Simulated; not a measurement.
Results of a calculation; reference values are marked as such.
Q: The rutherfordium ion Rf4+, [Rn] 5f14. Code: a radial shooting solver on a logarithmic mesh with Libxc functionals. Model: non-relativistic Kohn-Sham, PBE, spin-polarised, spherical densities, point nucleus. Every spin shell is full or empty, so the densities are truly spherical. Functionals are evaluated on that one density, not self-consistently. Rank these exchange functionals by their error against the exact value of the orbitals, and give that value: LDA, PBE, RPBE, PW91, PW86, AM05, SOGGA, G96, APBE, TPSS, revTPSS, MS2, TASK.

A: Exact: -527.127 hartree. From best to worst, with 100 (|E| - |E exact|)/|E exact| (equal figures are ties): PW91 +0.05, APBE +0.20, RPBE -0.22, PBE -0.32, PW86 -0.46, TPSS -0.47, G96 +0.49, MS2 -0.67, revTPSS -0.87, SOGGA -1.61, TASK -1.61, AM05 -3.20, LDA -3.36.

Run time: the calculation behind this took 0.47 s of wall time on one thread of Arm Neoverse N1. The host was shared with other jobs.
